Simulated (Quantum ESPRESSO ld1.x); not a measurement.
Results of a calculation; reference values are marked as such.
All-electron atom: Bk52+ in [Kr] 4d8 5p1 (not the ground configuration). Level of theory: Dirac Kohn-Sham, relativistic LDA (MacDonald-Vosko exchange, VWN5 correlation), spin-unpolarised, spherical densities, point nucleus; open shells fill j = l - 1/2 first (ld1.x of Quantum ESPRESSO 7.5).

Normalised radial functions P(r) = r R(r) (large component), r in bohr:

r	5p1/2	5p3/2
0.0009812	0.0498	0.0053
0.001267	0.0620	0.0085
0.001637	0.0778	0.0135
0.002098	0.0977	0.0210
0.00271	0.1244	0.0328
0.003501	0.1593	0.0509
0.004522	0.2046	0.0781
0.005842	0.2625	0.1179
0.007546	0.3342	0.1744
0.009748	0.4186	0.2512
0.01259	0.5093	0.3487
0.01627	0.5905	0.4607
0.02101	0.6327	0.5673
0.02714	0.5918	0.6294
0.03478	0.4256	0.5910
0.04493	0.0952	0.3876
0.05803	-0.3543	-0.0047
0.07497	-0.7568	-0.4954
0.09684	-0.8327	-0.8314
0.1251	-0.3565	-0.6804
0.1616	0.5314	0.0662
0.2087	1.1544	0.9424
0.2696	0.7394	1.0386
0.3483	-0.6189	-0.0505
0.4463	-1.6884	-1.3730
0.5765	-1.5788	-1.6922
0.7447	-0.7364	-0.9557
0.962	-0.1665	-0.2594
1.243	-0.0159	-0.0302
1.605	-0.0005	-0.0012

5p1/2: eigenvalue -2162.5 eV, 3 radial nodes at r = 0.0476, 0.140, 0.313 bohr, <r> = 0.482 bohr, 90 % of the charge inside 0.674 bohr. 5p3/2 (empty): eigenvalue -2004.4 eV, 3 radial nodes at r = 0.0579, 0.159, 0.345 bohr, <r> = 0.520 bohr, 90 % of the charge inside 0.725 bohr.

Cost: the calculation behind this took 1 s (wall time) on one thread (processor not recorded).
